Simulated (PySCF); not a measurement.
Mo(NCH)(CO)5, C₆HMoNO₅ (singlet state).
Bonds: Mo1–N2, Mo1–C5, Mo1–C7, Mo1–C9, Mo1–C11, Mo1–C13, N2–C3, C5–O6, C7–O8, C9–O10, C11–O12, C13–O14. Hydrogens: H4 on C3.

The calculation used PBE0-D3(BJ)/def2-SVP geometry optimisation, gas phase, def2 core potentials past Kr in PySCF 2.14.0.

Question: How far are the bound atoms from Mo1?

Answer: 6 atoms: C5 1.994 Å, C13 2.047 Å, C7 2.047 Å, C9 2.048 Å, C11 2.048 Å, N2 2.152 Å. The nearest atom not counted as bound is O6, at 3.14 Å.

Question: List the angles at Mo1.

Answer: 
```tsv
angle	degrees	distance of the outer atoms (Å)
N2–Mo1–C5	179.9	4.15
C11–Mo1–C13	179.2	4.09
C7–Mo1–C9	178.8	4.09
N2–Mo1–C7	90.7	2.99
N2–Mo1–C9	90.5	2.98
N2–Mo1–C11	90.5	2.98
N2–Mo1–C13	90.4	2.98
C7–Mo1–C11	90.0	2.90
C9–Mo1–C11	90.0	2.90
C9–Mo1–C13	90.0	2.90
C7–Mo1–C13	89.9	2.89
C5–Mo1–C13	89.6	2.85
C5–Mo1–C11	89.6	2.85
C5–Mo1–C7	89.4	2.84
C5–Mo1–C9	89.4	2.84
```

Question: What is the shape at Mo1?

Answer: Octahedral: the three widest angles are 179.9°, 179.2° and 178.8°, the others run from 89.4° to 90.7°. The Mo–C distances aren't all alike: 1.994 to 2.048 Å.

Question: What are the other bond lengths?

Answer: N2–C3 1.154 Å; C5–O6 1.149 Å; C7–O8 and 3 like bonds 1.144 Å. (A selection.)

Question: Give some angles away from the centre.

Answer: Mo1–N2–C3 179.8°, Mo1–C5–O6 179.9°, Mo1–C7–O8 178.5°, Mo1–C11–O12 178.7°.

Point group: C4v (every atom within 0.08 Å of its image). Charge 0, singlet. Stationary, but not proved a minimum.

On AMD EPYC, one thread, shared host with 64 logical CPUs at a one-minute load of 61, this took 11 min and 1.0 GiB of memory at its peak. These figures are those of the optimisation.
